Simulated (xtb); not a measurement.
Species: CH3BF, SMILES `C[B-]F` (charge -1, multiplicity 3).

### Question
Give a relaxed geometry from GFN2-xTB (xtb).

### Answer
Several could match; the one computed here: the end point of this relaxation (other conformers can exist; outside a Z-matrix the atoms follow the SMILES, hydrogens last).
Z-matrix (Å, degrees):
```
C
H 1 1.1043
H 1 1.1189 2 105.08
H 1 1.1250 2 104.55 3 -108.49
B 1 1.6204 2 110.95 4 -126.21
F 5 1.5634 1 114.12 2 -174.16
```
